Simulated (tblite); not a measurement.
Species: C4H13NOSi2.
Structure used (GFN2-xTB), in Å, numbered top down from 1:
```xyz
21
C4H13NOSi2 angstrom
C      3.833   -0.554   -0.528
N      2.406   -0.482   -0.342
Si     1.568    0.665    0.595
C     -0.258    0.213    0.246
O     -0.539   -0.543   -0.663
C     -1.334    0.784    1.113
C     -2.693    0.714    0.435
Si    -2.978   -0.937   -0.489
H      4.323   -0.024    0.286
H      4.148   -0.099   -1.472
H      4.169   -1.593   -0.519
H      1.890   -1.000   -1.040
H      1.869    0.497    2.020
H      1.754    2.082    0.243
H     -1.058    1.797    1.419
H     -1.329    0.165    2.017
H     -3.473    0.868    1.180
H     -2.774    1.536   -0.277
H     -2.376   -2.067    0.218
H     -4.439   -1.149   -0.366
H     -2.718   -0.855   -1.921
```

Computed with GFN2-xTB (tblite): harmonic, unscaled wavenumbers at the GFN2-xTB geometry, gas phase. Errors from tens to a few hundred cm⁻¹ against measured bands are possible. Modes of hydrogen on silicon can be 10 to 20 % off. One conformer, not necessarily the lowest.

Harmonic wavenumbers (cm⁻¹): 35.6, 51.5, 66.1, 89.6, 110.1, 129.6, 168.7, 225.1, 286.8, 315.6, 353.6, 374.4, 408.7, 467.4, 542.3, 554.1, 583.6, 588.8, 684.6, 691.9, 726.1, 744.6, 814.5, 834.4, 844.1, 862.7, 894.4, 909.2, 1027.5, 1070.3, 1072.2, 1104.8, 1105.2, 1175.2, 1187.4, 1270.4, 1317.1, 1366.3, 1423.3, 1442.9, 1490.7, 1493.7, 1500.3, 1704.5, 2118.1, 2170.8, 2235.6, 2258.4, 2300.2, 2920.8, 2928.1, 2950.6, 2973.5, 2983.7, 3005.0, 3037.7, 3424.6.

A = 3430, B = 616.0, C = 537.7 MHz; mass 147.054 u (most abundant isotopes); point group C1, symmetry number 1.

Question: Zero-point energy?

Answer: Half the sum of the wavenumbers: 34708 cm⁻¹ = 99.24 kcal/mol.

Question: What is S at 400 K and 1 bar for an ideal gas of classical rigid rotors and harmonic oscillators?

Answer: Translation 42.35, rotation 30.90, vibration 53.15: S = 126.4 cal/(mol K).

Question: And Cp and H(400 K) − H(0)?

Answer: Cp = 57.31 cal/(mol K), of which vibrations give 49.36 (their classical limit is 57 R = 113.3); H(400 K) − H(0) = 13.71 kcal/mol without the zero-point energy, 10.53 from vibrations.

Question: What must be added to the electronic energy to get the Gibbs energy at 400 K and 1 bar?

Answer: ZPE + [H(400 K) − H(0)] − T·S = 99.24 + 13.71 − 50.56 = 62.39 kcal/mol.

Question: How do the functions run with temperature in this model?

Answer: 
| T (K) | S (cal/(mol K)) | Cp (cal/(mol K)) | H − H(0) (kcal/mol) | G − H(0) (kcal/mol) | ln q(vib) |
| --- | --- | --- | --- | --- | --- |
| 50 | 62.4 | 16.3 | 0.58 | -2.54 | 1.02 |
| 100 | 75.8 | 22.7 | 1.56 | -6.01 | 2.95 |
| 298.15 | 111.2 | 46.4 | 8.41 | -24.74 | 10.07 |
| 373.15 | 122.5 | 54.6 | 12.21 | -33.51 | 12.61 |
| 500 | 140.2 | 66.2 | 19.90 | -50.19 | 16.76 |
| 750 | 170.4 | 82.5 | 38.65 | -89.13 | 24.42 |
| 1000 | 195.7 | 93.2 | 60.71 | -134.97 | 31.39 |

q(vib) and H(0) count from the zero-point level.

Question: Blend soft modes into free rotors: weight 1/[1 + (100 cm⁻¹/ν̃)⁴] for the oscillator and the rest for a rotor with moment μB/(μ + B), μ = h/(8π²ν), B = 10⁻⁴⁴ kg m². What vibrational entropy results?

Answer: 47.65 cal/(mol K) in place of 53.15, which changes −T·S at 400 K by +2.20 kcal/mol.

Hindered rotation and anharmonicity are outside this model. Other conformers, if any are populated, would add a mixing term that is left out. The structure is chiral; the term R ln 2 for an equal mix with its mirror image is left out.

Time and hardware: the GFN2-xTB harmonic vibrations run behind this (21 atoms in its input) took 3.6 s of wall time on one thread of Intel Xeon at 2.5 GHz. The host was shared, so the time is rough.
